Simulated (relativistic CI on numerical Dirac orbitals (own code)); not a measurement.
# Radial parameters of Th64+

These numbers are calculated, not measured: Dirac-Coulomb-Breit CI, separate exchange-only KLI orbitals for each configuration, model QED (radiative potential, 1s self-energy scaled to tabulated hydrogen-like ionisation energies), unscaled Slater integrals (own radial code, finite nucleus).

Slater integrals F^k, G^k are unscaled and averaged over j, outside the closed core [Ne]; ζ comes from projecting the Hamiltonian with its Breit term on Σ l·s of the shell.

- 3s2 3p6 3d8: F^2(3d,3d) = 751840, F^4(3d,3d) = 485330, ζ(3d) = 558320 cm⁻¹; <r>(3d) = 0.1356, <r^2>(3d) = 0.02133 (bohr units).
- 3s2 3p5 3d9: ζ(3p) = 4.5101e+06, F^2(3p,3d) = 655380, G^1(3p,3d) = 700800, G^3(3p,3d) = 465830, ζ(3d) = 555010 cm⁻¹; <r>(3p) = 0.1493, <r^2>(3p) = 0.02598, <r>(3d) = 0.1357, <r^2>(3d) = 0.02137 (bohr units).
- 3s2 3p4 3d10: F^2(3p,3p) = 646550, ζ(3p) = 4.509e+06 cm⁻¹; <r>(3p) = 0.1494, <r^2>(3p) = 0.02601 (bohr units).

(1) Give the Racah parameters of the d shell in 3s2 3p6 3d8.

Averages of the first 10 configurations, taken without configuration mixing, which lowers the lowest level and can move excited configurations by several eV; other configurations of the list can lie among them:

| Configuration | Parity | States | Average energy above the lowest level (eV) |
| --- | --- | --- | --- |
| 3s2 3p6 3d8 | even | 45 | 146.9 |
| 3s2 3p5 3d9 | odd | 60 | 1015.0 |
| 3s2 3p4 3d10 | even | 15 | 1893.7 |
| 3s 3p6 3d9 | even | 20 | 1903.0 |
| 3p6 3d10 | even | 1 | 3673.2 |
| 3s 3p5 3d10 | odd | 12 | 2768.9 |
| 3s2 3p6 3d7 4s | even | 240 | 2907.4 |
| 3s2 3p6 3d7 4p | odd | 720 | 3245.1 |
| 3s2 3p4 3d9 4s | even | 300 | 4630.8 |
| 3s2 3p6 3d7 4d | even | 1200 | 3576.1 |

Answers

(1) B = F²/49 − 5F⁴/441 = 9841 cm⁻¹ and C = 35F⁴/441 = 38518 cm⁻¹.

The run behind this needed 1.6 s on one thread (processor not recorded).
